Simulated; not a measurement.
Results of a calculation; reference values are marked as such.
Species: V+. Configuration: [Ar] 3d4. Code: a radial shooting solver on a logarithmic mesh with Libxc functionals. Model: scalar-relativistic Kohn-Sham, LDA (Slater exchange, Perdew-Wang correlation), spin-polarised, spherical densities, point nucleus; open shells are filled with parallel spins first.

Normalised radial functions P(r) = r R(r), r in bohr:

```
   r/bohr * 2p down, o 3p down, + 4s down (the largest magnitude, 1.8, reaches the edge; | marks zero, & curves that meet)
 0.009662                             &+
  0.01453                             o&
  0.02168                             |&*
   0.0326                             |&  *
  0.04902                             |+ o    *
  0.07372                             +    o        *
     0.11                            +|      o             *
   0.1654                           + |       o                  *
   0.2487                           + |     o                    *
    0.371                            o+                   *
   0.5579                  o          |  +     *
    0.839             o               | * +
    1.262                 o          +*
    1.882                      + o    *
    2.831                    +       o*
    4.257                       +     &
     6.35                           + &
     9.55                             &
```

2p down: eigenvalue -503.92 eV, 0 radial nodes, <r> = 0.274 bohr, 90 % of the charge inside 0.451 bohr. 3p down: eigenvalue -44.841 eV, 1 radial node at r = 0.348 bohr, <r> = 1.03 bohr, 90 % of the charge inside 1.60 bohr. 4s down (empty): eigenvalue -8.591 eV, 3 radial nodes at r = 0.0868, 0.370, 1.19 bohr, <r> = 3.30 bohr, 90 % of the charge inside 4.95 bohr.

Run time: the calculation behind this took 0.12 s of wall time on one thread (processor not recorded).
